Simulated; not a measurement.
Reactions of C11H24, SMILES `CCCCCCCCCCC`.

Isolated molecules relaxed with PBE0-D4/def2-TZVP; ΔE leaves out vibrations. CBS: MP2 limit from def2 TZ/QZ plus the TZ coupled-cluster correction, frozen cores. This one scheme is used for every species. Each species was taken in one conformer, which may not be the lowest.

Q: Order these by ΔE at CCSD(T)/CBS, lowest first. (Best estimate.)
A. `CCCCCCCCCCC` + `BO` → `CCCBO` + `CCCCCCCC`
B. `CCCCCCCCCCC` + H₂O → `CCCCCCCCO` + `CCC`
C. `CCCCCCCCCCC` + `CCCC` → `CCCCCCCCC` + `CCCCCC`
D. `CCCCCCCCCCC` + `C=CC` → `C=CCCCCCCCCCC` + `CC`
E. `CCCCCCCCCCC` + CH₃OH → `CCCCOC` + `CCCCCCC`
F. `CCCCCCCCCCC` + H₂ → `CCCCCCC` + `CCCC`

A: F (-61.2 kJ/mol), A (-44.2 kJ/mol), D (+3.9 kJ/mol), C (+12.7 kJ/mol), E (+25.6 kJ/mol), B (+49.3 kJ/mol).

Largest T1 diagnostic: 0.014, for `BO`.

Wall times of runs on species here: PBE0-D4/def2-TZVP vibrational analysis (8 runs), 0.15 s to 3.1 min each. They ran on 2 threads (processor not recorded). Development build of the program.
